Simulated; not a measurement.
Geometry (Å), basis def2-TZVPD:
```xyz
2

In     0.00000     0.00000    -0.27270
O      0.00000     0.00000     1.67027
```

Output of a run of the program:

```
WARN dft: RAYON_NUM_THREADS=1 ignored (pool sized by the plan → 1); use --threads N
Functional definition: r2SCAN0
integrals: 0.03 GiB planned
697 factors; their error is unknown
mean field: 0.35 GiB planned
mean field evaluation 1: about -7206.3911 eV, gradient 5.4e1 eV
mean field evaluation 2: about -7013.8687 eV, gradient 1.4e2 eV
mean field evaluation 4: about -7218.9744 eV, gradient 1.3e1 eV
mean field evaluation 8: about -7219.8255 eV, gradient 7.9e-1 eV
mean field evaluation 16: about -7219.8857 eV, gradient 1.8e-3 eV
mean field evaluation 32: about -7219.8857 eV, gradient 3.2e-10 eV
mean field -7219.88567501 eV, -265.3259047424 hartree, gradient 2.1e-10 eV, S^2 0.775479; 1 other end points of the search recorded, 0 dependent functions left out
the calculation of the forces begins
reference -7219.88568909 eV, -265.3259052597 hartree; 15, 14 occupied and 81, 82 virtual orbitals, 697 factors
Total energy: -7219.88568909 eV, -265.3259052597 hartree
Atom 0 at    -0.000000    -0.000000    -0.272697 Å, force     0.000000    -0.000000     0.267678 eV/Å
Atom 1 at     0.000000     0.000000     1.670272 Å, force    -0.000000     0.000000    -0.267678 eV/Å
Dipole moment:     0.000000    -0.000000    -0.865485 e Å
```

Q: Write an input that produces this run.

A: Several could match; the one computed here: 
Input:
```yaml
crystal:
  periodic: [false, false, false]
  atoms:
    - {symbol: In, position_ang: [-0.00000000, -0.00000000, -0.27269741]}
    - {symbol: O, position_ang: [0.00000000, 0.00000000, 1.67027163]}
basis:
  gaussian:
    orbitals: def2-TZVPD
hamiltonian:
  xc: {name: r2SCAN0}
magnetization: {spin_polarized: true, initial_magnetization: 1}
output: {forces: true}
```
